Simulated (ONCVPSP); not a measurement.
**Pseudopotential generation for nobelium (No): ONCV, PBE, scalar-relativistic.**

No (Z = 102), optimised norm-conserving Vanderbilt (ONCV), made with ONCVPSP 4.0.1 (PBE, scalar-relativistic). Core [Xe] 4f14 5d10 5f14, reference 6s2 6p6 (charge +2). Waves: 6s: rc 1.65 bohr, ncon 3, nbas 8, qcut 5.5 1/bohr, 2 projectors, debl 3.8 Ha; 6p: rc 1.60 bohr, ncon 4, nbas 7, qcut 5.7 1/bohr, 2 projectors, debl 2 Ha; d scattering state at 0.18 Ha: rc 1.75 bohr, ncon 5, nbas 8, qcut 6.5 1/bohr, 2 projectors, debl 2.2 Ha. Local part: polynomial inside 1.15 bohr (lpopt 5, dvloc0 -1 Ha). Core correction: Teter function, fcfact 1.75, rcfact 1.05.

In the d channel the program set the typed energies aside and used 0.050, 2.250 Ha.

Calculated quality:

| Property | Result |
| --- | --- |
| Cutoffs needed | 27 Ha and 61 Ha (the cutoffs (Ha) at which the residual kinetic energy of the hardest occupied pseudo-wave falls to 1 and 0.1 mHa per electron) |
| Ghost test | ghosts flagged at negative energy: s at -101.6 eV; GHOST(+) flagged for p at 65.4 eV, d at 130.6 eV; a true bound ghost makes a file unfit for plane-wave use |
| Largest excitation error | +378 meV (all-electron minus pseudo) for 6s2 6p6 7s2, out of 4 test configurations |
| rms error of d²Exc/dni dnj | 19.96 mHa without and 19.96 mHa with the model core |

Generation and tests took about 6.4 s on one core of a shared server CPU.
